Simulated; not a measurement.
`[F][Ga]([F])[I]` + CH₃OH → `C[O][Ga]([F])[F]` + HI at 298.15 K and 1 bar (ligand exchange at a Ga–I bond).

Gas-phase electronic energies from the program, PBE0-D4/def2-TZVP geometries. CCSD(T)/CBS is the MP2 limit (def2-TZVPP, def2-QZVPP) plus CCSD(T) − MP2 in def2-TZVPP, frozen cores. This one scheme is used for every species. Elements past krypton have def2 core potentials. For Ga, I outer-core shells are correlated without core-valence functions, which leaves a few kJ/mol of doubt a bond. Scalar relativity is left out up to krypton. Each species was taken in one conformer, which may not be the lowest.

```
           species  CCSD(T)/CBS energy (Eh)  H − E (kJ/mol)  S (J/(mol·K))
 `[F][Ga]([F])[I]`              -2421.09887            29.6          332.7
             CH₃OH               -115.61712           146.3          238.2
`C[O][Ga]([F])[F]`              -2238.65049           142.0          360.0
                HI               -298.03592            22.7          206.5
```

H − E and S are ideal-gas, rigid-rotor, harmonic terms from PBE0-D4/def2-TZVP, for one conformer and one mirror image of each species. 1 Eh = 2625.50 kJ/mol, R = 8.31446 J/(mol·K).

Problem. By hand: ΔE, ΔH, ΔS and ΔG.

Solution. ΔE = (-2238.65049) + (-298.03592) − (-2421.09887) − (-115.61712) = 0.02958 Eh = 77.7 kJ/mol. Δ(H − E) = 142.0 + 22.7 − 29.6 − 146.3 = -11.2, so ΔH = 66.5 kJ/mol. ΔS = 360.0 + 206.5 − 332.7 − 238.2 = -4.4 J/(mol·K). ΔG = 66.5 − 298.15 × (-4.4)/1000 = 67.8 kJ/mol.

Problem. By hand: the equilibrium constant, and the temperature at which ΔG would vanish if ΔH and ΔS stayed fixed.

Solution. log₁₀ K = −ΔG/(RT ln 10) = -11.9. ΔH and −TΔS have one sign here, so there is no such temperature. One of them is within its doubt of zero, so this could turn.

The number of gas molecules stays the same, so ΔS is small and ΔH decides. A doubt of 5 kJ/mol in ΔE shifts log₁₀ K by 0.9 here. Other conformers and mirror images would add mixing entropy, several J/(mol·K) or more a flexible species. Modes under 60 cm⁻¹, often nearly free rotors, make the harmonic entropy too high. These are equilibria of isolated gas molecules and say nothing of rates. Largest T1 diagnostic: 0.014 (customary marks: 0.02 for closed shells, 0.045 for open ones).

Wall-clock times of runs on species here (2 to 8 atoms): PBE0-D4/def2-TZVPP single point (4 runs), 0.35 to 7 s each on 2 to 4 threads; PBE0-D4/def2-TZVP relaxation (4 runs), 2 s to 2 min each on 2 to 4 threads; CCSD(T)/def2-TZVPP single point (4 runs), 0.8 s to 3.3 min each on 2 to 4 threads; PBE0-D4/def2-TZVP vibrational analysis (4 runs), 3.6 s to 5.2 min each on 2 to 4 threads; MP2/def2-QZVPP single point (2 runs), 6.5 to 46 s each on 4 threads; CCSD(T)/def2-QZVPP single point (2 runs), 2.6 to 87 s each on 2 threads. The processor was Arm Neoverse V2 (where recorded). Some hosts were shared, so the times are rough. The program was a development build.
